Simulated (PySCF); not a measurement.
Excitations are Tamm–Dancoff values on a coarser integration grid. The basis has no diffuse functions, so Rydberg states are missing or too high.

Z-matrix (Å, degrees):
```
C
N 1 1.2771
H 2 1.0233 1 122.83
H 2 1.0233 3 114.34 1 180.00
B 1 1.4091 3 154.84 2 180.00
H 5 1.2101 1 118.74 3 -90.00
H 5 1.2101 6 122.52 1 180.00
```
Charge 0, spin multiplicity 1.

Question: What is the computed S1 excitation (TDA), S1–T1 gap (TDA) and S1 oscillator strength (PBE0-D4/def2-TZVP // PBE0-D4/def2-SVP run with PySCF)?

Answer: 
```yaml
S1 excitation (TDA): 3.45 eV
S1–T1 gap (TDA): 0.77 eV
S1 oscillator strength: 0.000
```
